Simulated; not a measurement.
Task: Bk23+, 74 electrons, occupied as [Xe] 4f14 5d6. Calculated with a radial shooting solver on a logarithmic mesh with Libxc functionals: scalar-relativistic Kohn-Sham, PBE, spin-polarised, spherical densities, finite nucleus; open shells are filled with parallel spins first (spin-orbit coupling, left out, can overturn this in heavy ions); Fermi nuclear charge, rms radius 5.82 fm (estimated from 0.836 A^(1/3) + 0.57 fm). Some entries of the table are withheld. Estimate them.

| orbital | occ. | eigenvalue (eV) | <r> (bohr) |
|---|---|---|---|
| 1s up | 1 | -132617.3 | 0.01260 |
| 1s down | 1 | -132617.2 | 0.01260 |
| 2s up | 1 | -25766.18 | 0.05284 |
| 2s down | 1 | -25764.96 | 0.05284 |
| 2p up | 3 | -21099.74 | 0.04999 |
| 2p down | 3 | -21098.67 | 0.04999 |
| 3s up | 1 | -7026.034 | 0.1364 |
| 3s down | 1 | -7025.496 | 0.1364 |
| 3p up | 3 | -5745.875 | 0.1419 |
| 3p down | 3 | -5745.291 | 0.1419 |
| 3d up | 5 | -4723.222 | 0.1294 |
| 3d down | 5 | -4722.281 | 0.1294 |
| 4s up | 1 | -2241.460 | 0.2930 |
| 4s down | 1 | -2240.354 | 0.2931 |
| 4p up | 3 | -1822.241 | 0.3175 |
| 4p down | 3 | -1821.223 | 0.3174 |
| 4d up | 5 | -1431.917 | 0.3276 |
| 4d down | 5 | -1430.699 | 0.3275 |
| 4f up | 7 | -1031.269 | 0.3174 |
| 4f down | 7 | -1029.980 | 0.3171 |
| 5s up | 1 | -901.8578 | 0.5832 |
| 5s down | 1 | -896.5507 | 0.5818 |
| 5p up | 3 | -760.2154 | 0.6440 |
| 5p down | 3 | -754.1483 | 0.6432 |
| 5d up | 5 | -616.2474 | (1) |
| 5d down | 1 | -609.9914 | (2) |

Result: 
(1) 5d up <r> (bohr): 0.7072
(2) 5d down <r> (bohr): 0.7075

Time and hardware: the calculation behind this needed 0.27 s (wall time) on one thread (processor not recorded).
